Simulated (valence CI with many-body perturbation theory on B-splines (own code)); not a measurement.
Values are calculated unless marked as measured or tabulated.
**Run record, Th LXXVI**

Level of theory: valence CI with perturbative core correlation (CI+MBPT): five valence electrons over a frozen Dirac-Fock core [Ne], radial functions for each j: 9 s, 9 p, 8 d, 6 f, 3 g, 1 h, with the one-electron correlation potential Σ1 (screened to all orders), the two-electron term Σ2, the three-electron term Σ3, Breit, model QED; selected single and double excitations, second order for the rest (own B-spline code, finite nucleus).

Command, and the settings that its task file holds:

```sh
python run_cv.py task.json out
```

```
atom Th  Z=90  mass_number=232  rms_radius_fm=5.7848
core [Ne]
valence 3s2 3p3
avg = 1
basis = M
breit = 1
cap = 40000
capref = 1200
cscale = 1
de = 0.0
dress = 0
eps = 2e-08
h = 0.27
hh = 1
l2 = 3
lcore = 6
maxit = 60
n2 = 5
natural = 1
nlev = 45
nno = [5, 5, 5, 4, 2, 1]
nroot = 26
nsp = [4, 4, 3, 2, 1, 0]
pt2 = 1
qed = 1
rpa = 1
s1 = 1
s2 = 1
s3 = 1
screen = 1
tol = 2e-05
```

It took 3 min on 1 thread of Arm Neoverse V1 (shared host).

Log. The first blocks belong to the next ion, which gives the ionisation energy. Fields: 2J, parity (1 odd), roots, reference size, generating configurations, candidates as configurations/state functions, variational space P, stored matrix elements, Davidson steps; e2 is the range of second-order energies in hartree. The first line gives the box (bohr), its intervals, the orbitals and the steps of their self-consistent field. Window is the range of levels sought, series limit the energy at which the first omitted orbital would enter, core excitation an estimate of the first excitation out of the core, left out the lowest levels not solved, and shifts from estimates the range by which levels moved from their first estimate, all in cm⁻¹.

```
rmax 1.5 intervals 54 orbitals 63 references ['3s2 3p3', '3s2 3p2 3d', '3s 3p4', '3s2 3p 3d2', '3s 3p3 3d'] scf 3 t 0.9
2J=0 par=0 roots 2 ref 24 generators 6 cand 8199/12662 P 2090/3003 nnz 1.1e+06 it 5
2J=0 par=0 roots 2 ref 24 generators 8 cand 7690/13112 P 2965/4439 nnz 1.7e+06 it 4
   second order: generators 9 cand 6815/11676 e2 -0.00003 -0.00001
reference levels 772, estimated 111, window 13997928 1/cm; series limit 59607559, core excitation 99424598
2J=3 par=1 roots 10 ref 110 generators 13 cand 24189/213935 P 1990/7995 nnz 5.4e+06 it 8
2J=3 par=1 roots 10 ref 110 generators 24 cand 26341/265217 P 6963/39997 nnz 9.2e+07 it 9
   second order: generators 32 cand 34780/459822 e2 -0.00200 -0.00042
2J=3 par=0 roots 8 ref 71 generators 10 cand 21418/195610 P 1968/8000 nnz 5.7e+06 it 5
2J=3 par=0 roots 8 ref 71 generators 18 cand 23719/235635 P 6839/39994 nnz 9.6e+07 it 7
   second order: generators 28 cand 28241/328627 e2 -0.00211 -0.00033
2J=5 par=0 roots 8 ref 74 generators 10 cand 21844/239477 P 1883/8000 nnz 5.8e+06 it 8
2J=5 par=0 roots 8 ref 74 generators 20 cand 26025/326592 P 6271/39988 nnz 9.8e+07 it 9
   second order: generators 28 cand 25913/357162 e2 -0.00305 -0.00067
2J=5 par=1 roots 9 ref 114 generators 9 cand 22815/262757 P 1731/7995 nnz 6e+06 it 5
2J=5 par=1 roots 9 ref 114 generators 19 cand 25270/324272 P 6098/39999 nnz 9.4e+07 it 7
   second order: generators 29 cand 35324/569549 e2 -0.00309 -0.00178
2J=1 par=1 roots 7 ref 67 generators 9 cand 20773/119326 P 2561/7999 nnz 4.9e+06 it 7
2J=1 par=1 roots 7 ref 67 generators 20 cand 24075/145590 P 9335/39999 nnz 8.3e+07 it 7
   second order: generators 31 cand 28855/227661 e2 -0.00034 -0.00014
2J=1 par=0 roots 6 ref 44 generators 9 cand 20657/118330 P 2684/7998 nnz 4.8e+06 it 7
2J=1 par=0 roots 6 ref 44 generators 21 cand 24026/145639 P 9573/39994 nnz 8.6e+07 it 8
   second order: generators 29 cand 20295/139237 e2 -0.00027 -0.00008
2J=7 par=0 roots 4 ref 54 generators 7 cand 20550/252590 P 1659/8000 nnz 6.4e+06 it 5
2J=7 par=0 roots 4 ref 54 generators 10 cand 23016/291823 P 5402/39990 nnz 1.2e+08 it 5
   second order: generators 18 cand 22680/300656 e2 -0.00162 -0.00068
2J=9 par=0 roots 2 ref 34 generators 4 cand 14346/184355 P 1857/7994 nnz 6.2e+06 it 5
2J=9 par=0 roots 2 ref 34 generators 9 cand 20488/244168 P 5744/39993 nnz 1.3e+08 it 5
   second order: generators 14 cand 20616/258144 e2 -0.00034 -0.00024
2J=7 par=1 roots 6 ref 93 generators 7 cand 21379/232519 P 1677/7991 nnz 6.1e+06 it 7
2J=7 par=1 roots 6 ref 93 generators 14 cand 24801/328630 P 5454/39997 nnz 1.1e+08 it 8
   second order: generators 24 cand 30325/476160 e2 -0.00197 -0.00142
2J=9 par=1 roots 3 ref 57 generators 5 cand 16617/196119 P 1817/7985 nnz 6.5e+06 it 4
2J=9 par=1 roots 3 ref 57 generators 11 cand 22495/285200 P 5516/39989 nnz 1.3e+08 it 5
   second order: generators 15 cand 24563/414324 e2 -0.00054 -0.00041
left out: unestimated 20396080, estimated 15788117, shifts from estimates -79 to 116
operators 0.7
```

The Davidson iterations converged.

The last digits are not significant, and no measured levels were compared; by estimate large intervals hold to a few tenths of a per cent, small ones and those within an open d or f shell to about a per cent. Among the levels kept, up to 620 cm⁻¹ of a level comes from second order outside the variational space, and about a tenth of that is noise between levels of different J, which matters for small intervals.

* Valence energy: -1996.13 hartree
* Ionisation energy: 9695.5 eV (NIST: 9690 ± 100 eV (theoretical))
* Reference configurations for the orbitals: 3s2 3p3, 3s2 3p2 3d, 3s 3p4, 3s2 3p 3d2, 3s 3p3 3d
* Radial orbitals: 63
* Box radius: 1.508 bohr
* Largest variational space: 39999
* Lowest levels: (3s^2 3p1/2^2 3p3/2) J=3/2 0.0, (3s^2 3p1/2^2 3d3/2) J=3/2 296.0, (3s^2 3p1/2^2 3d5/2) J=5/2 515.0, (3s^2 3p1/2 3p3/2^2) J=3/2 909.2, (3s^2 3p1/2 3p3/2^2) J=5/2 923.5, (3s^2 3p1/2 3p3/2^2) J=1/2 943.6, (3s 3p1/2^2 3p3/2^2) J=5/2 1151.3, (3s 3p1/2^2 3p3/2^2) J=3/2 1183.8, (3s 3p1/2^2 3p3/2^2) J=1/2 1190.7, (3s^2 3p1/2 3p3/2 3d3/2) J=5/2 [a] 1200.7, (3s^2 3p1/2 3p3/2 3d3/2) J=1/2 [a] 1205.8, (3s^2 3p1/2 3p3/2 3d3/2) J=3/2 [a] 1207.5, (3s^2 3p1/2 3p3/2 3d3/2) J=7/2 1215.8, (3s^2 3p1/2 3p3/2 3d3/2) J=5/2 [b] 1256.3 eV

Levels are named by their leading jj configuration (3d3/2^4 stands for four electrons in 3d with j = 3/2), which in mixed levels can hold well under half, so a name can repeat and another be missing. Letters in brackets count levels of one name in rising energy.
